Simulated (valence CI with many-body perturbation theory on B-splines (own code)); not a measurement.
The numbers below are computed, except where a source is named.
# Hyperfine factors and g values of Rf XC

Level of theory: valence CI with perturbative core correlation (CI+MBPT): five valence electrons over a frozen Dirac-Fock core [Ne], a basis of 11 s, 11 p, 10 d, 8 f, 5 g, 2 h functions for each j, with the one-electron correlation potential Σ1, the two-electron term Σ2, the three-electron term Σ3, Breit, model QED; selected CI, second order for the rest, scaled by the run's own slope (own B-spline code, finite nucleus).

The last digits are not significant, and no measured levels were compared; by estimate large intervals hold to a few tenths of a per cent, small ones and those within an open d or f shell to about a per cent. Among the levels kept, up to 3600 cm⁻¹ of a level comes from second order outside the variational space, and about a tenth of that is noise between levels of different J, which matters for small intervals.

A/g_I is the dipole constant over the nuclear g factor μ/I (μ in nuclear magnetons, uniformly magnetised nucleus), B/Q the quadrupole constant per barn. Both hold the static response of the core; the bare values leave it out. Large factors of s and p1/2 electrons are usually good to 5 to 10 %; those of open d and f shells near neutrality can be off by tens of per cent, and small factors of p3/2, d and f electrons come from cancelling terms and can be off by a factor of two or in sign, in half-filled shells by more. B is blank for J = 1/2, where it vanishes, and for nearly pure S terms. Energies count from the lowest level.

Levels are named by their leading jj configuration (3d3/2^4 stands for four electrons in 3d with j = 3/2), which in mixed levels can hold well under half, so a name can repeat and another be missing. Letters in brackets count levels of one name in rising energy.

```tsv
Level	E (× 10³ cm⁻¹)	g	A/g_I (MHz)	A/g_I bare	B/Q (MHz/b)	B/Q bare
(3s^2 3p1/2^2 3p3/2) J=3/2	0.00	1.310	710000	703000	1570000	1560000
(3s^2 3p1/2^2 3d3/2) J=3/2	2891.5	0.768	385000	401000	291000	297000
(3s^2 3p1/2^2 3d5/2) J=5/2	6202.3	1.175	143000	151000	259000	261000
(3s^2 3p1/2 3p3/2^2) J=3/2	15717	1.441	-2200000	-2160000	45300	44800
(3s^2 3p1/2 3p3/2^2) J=5/2	15843	1.169	3630000	3590000	-1210	-1170
(3s^2 3p1/2 3p3/2^2) J=1/2	16044	0.622	1.53e+07	1.51e+07		
(3s 3p1/2^2 3p3/2^2) J=5/2	18216	1.415	7830000	7710000	151000	150000
(3s^2 3p1/2 3p3/2 3d3/2) J=3/2 [a]	18458	1.071	-3590000	-3520000	-241000	-238000
(3s^2 3p1/2 3p3/2 3d3/2) J=5/2 [a]	18548	0.957	2720000	2690000	-96500	-91400
(3s^2 3p1/2 3p3/2 3d3/2) J=1/2 [a]	18559	1.115	2.52e+07	2.48e+07		
(3s^2 3p1/2 3p3/2 3d3/2) J=1/2 [b]	18624	1.012	1.17e+07	1.15e+07		
(3s^2 3p1/2 3p3/2 3d3/2) J=3/2 [b]	18643	0.944	2270000	2250000	-697000	-693000
(3s^2 3p1/2 3p3/2 3d3/2) J=7/2	18684	0.986	2650000	2630000	1850000	1840000
(3s^2 3p1/2 3p3/2 3d3/2) J=5/2 [b]	19113	1.124	-340000	-324000	1660000	1640000
(3s^2 3p1/2 3p3/2 3d3/2) J=1/2 [c]	19306	1.665	1.26e+07	1.24e+07		
(3s^2 3p1/2 3p3/2 3d3/2) J=3/2 [c]	19369	1.183	-2530000	-2470000	68800	65500
(3s 3p1/2^2 3p3/2 3d3/2) J=5/2 [a]	21067	1.213	6500000	6400000	479000	473000
(3s 3p1/2^2 3p3/2 3d3/2) J=3/2 [a]	21087	1.179	1740000	1720000	82900	77800
(3s 3p1/2^2 3p3/2 3d3/2) J=1/2 [a]	21130	2.217	1.94e+07	1.91e+07		
(3s 3p1/2^2 3p3/2 3d3/2) J=7/2	21211	1.186	5970000	5880000	1840000	1830000
(3s 3p1/2^2 3p3/2 3d3/2) J=3/2 [b]	21390	1.012	4200000	4150000	-742000	-734000
(3s^2 3p1/2 3d3/2^2) J=5/2	21406	0.790	470000	483000	515000	513000
(3s 3p1/2^2 3p3/2 3d3/2) J=1/2 [b]	21555	0.534	7700000	7590000		
(3s^2 3p1/2 3p3/2 3d5/2) J=7/2 [a]	21688	1.288	-1300000	-1270000	1700000	1690000
(3s 3p1/2^2 3p3/2 3d3/2) J=5/2 [b]	21752	0.864	-374000	-350000	687000	686000
(3s^2 3p1/2 3p3/2 3d5/2) J=9/2	21831	1.158	2020000	2000000	1830000	1820000
(3s^2 3p1/2 3p3/2 3d5/2) J=3/2 [a]	21863	1.299	-2800000	-2750000	-632000	-625000
(3s^2 3p1/2 3p3/2 3d5/2) J=5/2 [a]	21906	1.084	2910000	2880000	-1130000	-1120000
(3s^2 3p1/2 3p3/2 3d5/2) J=5/2 [b]	22090	1.283	-1440000	-1410000	-70800	-68100
(3s^2 3p1/2 3p3/2 3d5/2) J=7/2 [b]	22143	1.122	2450000	2420000	-159000	-154000
(3s^2 3p1/2 3d3/2^2) J=1/2	22240	0.622	1.46e+07	1.44e+07		
(3s^2 3p1/2 3p3/2 3d5/2) J=3/2 [b]	22258	0.924	4860000	4800000	152000	152000
(3s^2 3p1/2 3p3/2 3d5/2) J=1/2	22286	1.214	-5150000	-5060000		
(3s^2 3p1/2 3d3/2^2) J=3/2	22318	0.805	-2440000	-2380000	-153000	-151000
(3s 3p1/2^2 3d3/2^2) J=3/2	24053	0.499	-7270000	-7120000	3810	4140
(3s 3p1/2^2 3p3/2 3d5/2) J=9/2	24180	1.310	4610000	4550000	1820000	1810000
(3s 3p1/2^2 3d3/2^2) J=5/2	24185	1.019	8010000	7890000	-312	-450
(3s 3p1/2^2 3p3/2 3d5/2) J=5/2	24411	1.338	7210000	7100000	-883000	-874000
(3s 3p1/2^2 3d3/2^2) J=1/2	24464	2.068	3.86e+07	3.79e+07		
(3s 3p1/2^2 3p3/2 3d5/2) J=7/2 [a]	24494	1.256	3000000	2970000	719000	716000
```

Timing: a run of the calculation behind this needed 2.4 min on one thread of Arm Neoverse V2. The host was shared with other jobs, which can slow a run.
